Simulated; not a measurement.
`FC1([SiH3])N[SiH2]1` + `CB(C)O` → `CB(C)O[SiH3]` + `FC1N[SiH2]1`  (ligand exchange at the Si–C bond)

Calculated with an electronic-structure code (gas phase, PBE0-D4/def2-TZVP geometries, no zero-point term in ΔE). CCSD(T)/CBS is the MP2 limit (def2-TZVPP, def2-QZVPP) plus CCSD(T) − MP2 in def2-TZVPP, frozen cores. Each species was taken in one conformer, which may not be the lowest.

`FC1([SiH3])N[SiH2]1`:

```xyz
11

F     0.115   -1.816   -0.881
C     0.017   -0.603   -0.193
Si    1.003    0.731   -1.077
N     0.103   -0.754    1.227
Si   -1.478   -0.246    0.858
H     2.463    0.480   -0.933
H     0.671    2.028   -0.429
H     0.645    0.781   -2.516
H     0.918   -0.525    1.773
H    -2.560   -1.229    1.066
H    -1.898    1.154    1.106
```

`CB(C)O`:

Z-matrix (Å, degrees):
```
C
B 1 1.569
H 1 1.091 2 112.9
H 1 1.097 2 109.3 3 119.9
H 1 1.094 2 111.9 3 -123.4
C 2 1.576 1 122.0 3 167.9
O 2 1.364 1 116.9 3 -11.9
H 6 1.094 2 111.5 1 45.5
H 6 1.094 2 114.6 1 168.7
H 6 1.097 2 109.2 1 -70.9
H 7 0.961 2 112.9 1 -178.5
```

`CB(C)O[SiH3]`:

Z-matrix (Å, degrees):
```
C
B 1 1.576
H 1 1.095 2 113.5
H 1 1.092 2 113.1 3 -124.2
H 1 1.098 2 108.4 3 117.9
C 2 1.568 1 122.1 3 145.2
O 2 1.368 1 120.1 3 -35.4
H 6 1.091 2 113.4 1 167.4
H 6 1.094 2 111.7 1 43.5
H 6 1.098 2 108.8 1 -72.5
Si 7 1.649 2 132.7 1 1.4
H 11 1.486 7 110.7 2 -57.9
H 11 1.486 7 110.6 2 63.0
H 11 1.481 7 107.2 2 -177.5
```

`FC1N[SiH2]1`:

```xyz
8

F    -0.653    1.047   -1.645
C    -0.403    0.738   -0.324
N    -0.778   -0.578    0.064
Si    0.915   -0.442    0.218
H    -0.742    1.576    0.286
H    -1.621   -0.809    0.562
H     1.539   -0.298    1.556
H     1.743   -1.233   -0.716
```

```tsv
species	CCSD(T)/CBS(def2) energy (Eh)
`FC1([SiH3])N[SiH2]1`	-774.25839
`CB(C)O`	-180.36349
`CB(C)O[SiH3]`	-470.67451
`FC1N[SiH2]1`	-483.98117
```

(1) Work out ΔE.

Largest T1 diagnostic among the species: 0.014.

Answers

(1) ΔE = (-470.67451) + (-483.98117) − (-774.25839) − (-180.36349) = -0.03380 Eh = -88.7 kJ/mol.

In def2-TZVPP, CCSD(T) changes the Hartree–Fock value by +26.3 kJ/mol (the triples alone add +4.5 kJ/mol) and MP2 changes it by +24.8 kJ/mol. From PBE to PBE0 (25 % exact exchange), in def2-TZVPP and without D4, ΔE moves by −8.7 kJ/mol.

Wall-clock times of runs on species here (8 to 14 atoms): PBE0-D4/def2-TZVPP single point (4 runs), 3.4 to 6 s each; MP2/def2-QZVPP single point (4 runs), 16 to 50 s each; PBE0-D4/def2-TZVP relaxation (4 runs), 38 s to 5 min each; CCSD(T)/def2-TZVPP single point (4 runs), 60 s to 7.3 min each; PBE0-D4/def2-TZVP vibrational analysis (3 runs), 98 s to 5.7 min each. They ran on 2 to 4 threads of Arm Neoverse V1 (where recorded). Some hosts were shared, so the times are rough. The program was a development build.
